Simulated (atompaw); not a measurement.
# Plane-wave convergence, PAW (atompaw) potential for Ga

gallium, PAW, made with atompaw 4.2.0.5 (PBE, non-relativistic). Core [Ar], reference 3d10 4s1 4p0 (charge +2). Waves: 4s (bound): rc 2.25 bohr; 4s channel at -0.75 Ry: rc 2.25 bohr; 4p (bound, empty): rc 2.25 bohr; 4p channel at 0.1 Ry: rc 2.25 bohr; 3d (bound): rc 1.30 bohr; 3d channel at -2 Ry: rc 1.30 bohr. Local part: bessel scheme, radius 2.25 bohr. Core correction: smooth core density matched at 1.40 bohr. Augmentation charge: sinc compensation charge, radius 1.90 bohr; PAW radius 2.25 bohr; waves and projectors: custom rrkj vanderbiltortho.

The pseudo-atom Hamiltonian at the reference potential is diagonalised in spherical Bessel functions j_l(qr) that vanish at 20 bohr, with q² up to the cutoff. All-electron valence levels (Ry): 4s -1.8834, 4p -1.2991, 3d -2.9284.

Question: How do the lowest levels (Ry) of each channel move with the cutoff, and are there ghosts?

Answer:

```json
{"cutoff (Ry)": "8", "s #1": "-1.8832", "s #2": "-0.6624", "p #1": "-1.2970", "p #2": "-0.4968", "d #1": "-0.7988", "f #1": "-0.2858", "Σ f·Δε (mRy)": "21295.7"}
{"cutoff (Ry)": "12", "s #1": "-1.8834", "s #2": "-0.6625", "p #1": "-1.2988", "p #2": "-0.4973", "d #1": "-0.9909", "f #1": "-0.2858", "Σ f·Δε (mRy)": "19374.3"}
{"cutoff (Ry)": "18", "s #1": "-1.8834", "s #2": "-0.6625", "p #1": "-1.2991", "p #2": "-0.4973", "d #1": "-1.5653", "f #1": "-0.2858", "Σ f·Δε (mRy)": "13630.5"}
{"cutoff (Ry)": "30", "s #1": "-1.8835", "s #2": "-0.6625", "p #1": "-1.2992", "p #2": "-0.4973", "d #1": "-2.4820", "f #1": "-0.2858", "Σ f·Δε (mRy)": "4463.2"}
{"cutoff (Ry)": "40", "s #1": "-1.8835", "s #2": "-0.6625", "p #1": "-1.2992", "p #2": "-0.4973", "d #1": "-2.8341", "f #1": "-0.2858", "Σ f·Δε (mRy)": "942.1"}
{"cutoff (Ry)": "50", "s #1": "-1.8835", "s #2": "-0.6625", "p #1": "-1.2992", "p #2": "-0.4973", "d #1": "-2.9144", "f #1": "-0.2858", "Σ f·Δε (mRy)": "139.1"}
{"cutoff (Ry)": "60", "s #1": "-1.8835", "s #2": "-0.6625", "p #1": "-1.2992", "p #2": "-0.4973", "d #1": "-2.9263", "f #1": "-0.2858", "Σ f·Δε (mRy)": "20.6"}
{"cutoff (Ry)": "80", "s #1": "-1.8835", "s #2": "-0.6625", "p #1": "-1.2992", "p #2": "-0.4973", "d #1": "-2.9273", "f #1": "-0.2858", "Σ f·Δε (mRy)": "10.4"}
{"cutoff (Ry)": "110", "s #1": "-1.8835", "s #2": "-0.6625", "p #1": "-1.2992", "p #2": "-0.4973", "d #1": "-2.9282", "f #1": "-0.2858", "Σ f·Δε (mRy)": "1.2"}
{"cutoff (Ry)": "140", "s #1": "-1.8835", "s #2": "-0.6625", "p #1": "-1.2992", "p #2": "-0.4973", "d #1": "-2.9283", "f #1": "-0.2858", "Σ f·Δε (mRy)": "0.7"}
{"cutoff (Ry)": "180", "s #1": "-1.8835", "s #2": "-0.6625", "p #1": "-1.2992", "p #2": "-0.4973", "d #1": "-2.9283", "f #1": "-0.2858", "Σ f·Δε (mRy)": "0.2"}
{"cutoff (Ry)": "400", "s #1": "-1.8835", "s #2": "-0.6625", "p #1": "-1.2992", "p #2": "-0.4973", "d #1": "-2.9283", "f #1": "-0.2858", "Σ f·Δε (mRy)": "0.0"}
```

Result: no extra level below or beside the all-electron valence levels (s, p, d, f tested); 10 mRy is reached at 90 Ry and 1 mRy at 140 Ry.

The atompaw run behind this took 0.6 s of wall time on one thread (processor not recorded).
